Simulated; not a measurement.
# One reagent, a row of partners

Four-centre ligand exchange: GaCl₃ ([Cl][Ga]([Cl])[Cl]) meets different reagents, and the same bond of it breaks. Each row is one chosen step, not always the lowest open to these reactants.

Gas-phase electronic energies, without zero-point energy, by CCSD(T) at an estimated basis limit (MP2 extrapolated from triple and quadruple zeta, plus CCSD(T) − MP2 in triple zeta); the program, def2-TZVPP and QZVPP, frozen cores, on PBE0-D4/def2-TZVP structures. Extrapolation: Hartree–Fock as exp(−7.88 √X), correlation as X^−2.97. All energies, in kJ/mol, count from the separated reactants, without counterpoise correction; the start and end structures are the complexes reached by relaxing down from the saddle, and deeper ones may exist. Brackets give SMILES, or, where every atom is bracketed, only which atoms are joined. Steps whose reference was doubtful or whose search ended elsewhere are left out.

| reactants | products | broken | formed | start structure | saddle | end structure | saddle by PBE0-D4/TZ |
| --- | --- | --- | --- | --- | --- | --- | --- |
| GaCl₃ ([Cl][Ga]([Cl])[Cl]) + HBr | GaBrCl₂ ([Cl][Ga]([Cl])[Br]) + HCl, still joined by a dative Cl–Ga bond | Br–H, Cl–Ga | Br–Ga, Cl–H | -32.3 | 1.8 | -41.1 | -14.2 |
| GaCl₃ ([Cl][Ga]([Cl])[Cl]) + HF | GaCl₂F ([F][Ga]([Cl])[Cl]) + HCl, still joined by a dative Cl–Ga bond | Cl–Ga, F–H | Cl–H, F–Ga | -37.8 | ? | 0.4 | 5.4 |
| GaCl₃ ([Cl][Ga]([Cl])[Cl]) + CH₄ | CH₃Cl₂Ga ([CH3][Ga]([Cl])[Cl]) + HCl | Cl–Ga, C–H | Cl–H, C–Ga | -11.6 | 167.3 | 76.6 | 152.2 |

What is the height of the saddle for GaCl₃ ([Cl][Ga]([Cl])[Cl]) + HF? (An estimate is asked for; the value comes from the calculation.)

By the calculation: 17.1 kJ/mol relative to the separated reactants, between the members at 1.8 and 167.3; above its start structure the barrier is 17.1 − (-37.8) ≈ 54.9 kJ/mol.

How do the PBE0-D4 saddles lie against the coupled-cluster estimate?

All lower, by 11.6 to 16.0 kJ/mol.

No T1 diagnostic of these runs exceeds 0.012. The filled d shells of Br, Ga are correlated in sets not built for that, so values that involve them are less sure.

For scale, one of the runs: CCSD(T)/def2-TZVPP, 261 basis functions, launched by `dft run in.yaml --threads 8 --pin off --events-out ev --progress --plain --max-ram 19148MiB`. Hardware: 8 CPU threads of an Arm Neoverse V2, shared host. Wall time 2.3 min; peak host memory 5.8 GiB.
